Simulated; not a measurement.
Correlation energies from several functionals, in hartree. Species: Si3+ [Ne] 3s1; Lu+ [Xe] 4f14 6s2; Sc3+ [Ar]; Tc [Kr] 4d5 5s2. Method: non-relativistic Kohn-Sham, exchange-only B88, spin-polarised, spherical densities, point nucleus; computed with a radial shooting solver on a logarithmic mesh with Libxc functionals. Every spin shell is full or empty, so the densities are truly spherical. Functionals are evaluated on that one density, not self-consistently.

| functional | Si3+ | Lu+ | Sc3+ | Tc |
|---|---|---|---|---|
| PW92 | -0.90808 | -7.1818 | -1.5504 | -3.9336 |
| PZ | -0.90504 | -7.1860 | -1.5474 | -3.9259 |
| Wigner | -0.54686 | -3.7775 | -0.95254 | -2.1771 |
| Chachiyo | -0.89245 | -7.1002 | -1.5246 | -3.8745 |
| PBEsol | -0.47397 | -4.6767 | -0.87369 | -2.4407 |
| LYP | -0.45504 | -3.7658 | -0.80267 | -2.0757 |
| PW91 | -0.44515 | -4.4763 | -0.82797 | -2.3218 |
| OP (B88) | -0.44255 | -3.6770 | -0.78395 | -2.0001 |
| TPSS | -0.40146 | -4.1644 | -0.75759 | -2.1441 |
| revTPSS | -0.41096 | -4.2036 | -0.77284 | -2.1748 |
| SCAN | -0.39825 | -4.2332 | -0.73735 | -2.1577 |
| r2SCAN | -0.40186 | -4.2514 | -0.74485 | -2.1748 |
| B95 | -0.48027 | -5.1741 | -0.90541 | -2.5920 |
| Tao-Mo | -0.36226 | -4.0654 | -0.69914 | -2.0599 |

Timing: 4 timed runs behind this took 0.17 to 0.42 s of wall time each, on one thread (processor not recorded).
